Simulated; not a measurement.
The same ligand exchange along the group B, Al, In.

Program: an electronic-structure code. Geometries: PBE0-D4/def2-TZVP. ΔE: electronic, gas phase. CCSD(T)/CBS adds triple-zeta CCSD(T) − MP2 to the extrapolated MP2 energy (def2 sets, frozen cores). This one scheme is used for every species. Functionals use def2-TZVPP. B3LYP here is the variant with VWN-RPA as its local correlation; programs differ in this. Elements past krypton have def2 core potentials. For In outer-core shells are correlated without core-valence functions, which leaves a few kJ/mol of doubt a bond. Each species was taken in one conformer, which may not be the lowest.

```
                                                                                           reaction  CCSD(T)/CBS(def2) (kJ/mol)
                                        `[SiH3]OB(Cl)Cl` + `COB(O)O` → `COB(O)O[SiH3]` + `OB(Cl)Cl`                          12
`[SiH3][O][Al]([Cl])[Cl]` + `C[O][Al]([OH])[OH]` → `C[O][Al]([OH])[O][SiH3]` + `[OH][Al]([Cl])[Cl]`                           0
`[SiH3][O][In]([Cl])[Cl]` + `C[O][In]([OH])[OH]` → `C[O][In]([OH])[O][SiH3]` + `[OH][In]([Cl])[Cl]`                           ?
```

(1) Fill in the missing values. (An estimate is asked.)

Largest T1 diagnostic: 0.017, for `C[O][In]([OH])[OH]`.

Results:

(1) Computed: `[SiH3][O][In]([Cl])[Cl]` + `C[O][In]([OH])[OH]` → `C[O][In]([OH])[O][SiH3]` + `[OH][In]([Cl])[Cl]`: -2.7 kJ/mol.

Wall-clock times of runs on species here: PBE0-D4/def2-TZVP vibrational analysis (9 runs), 37 s to 2.5 min each. They ran on 2 to 4 threads of various AMD EPYC and Arm Neoverse processors (where recorded), plus one NVIDIA H100 GPU for 2 of the runs. Some shared hosts and GPUs; development build.
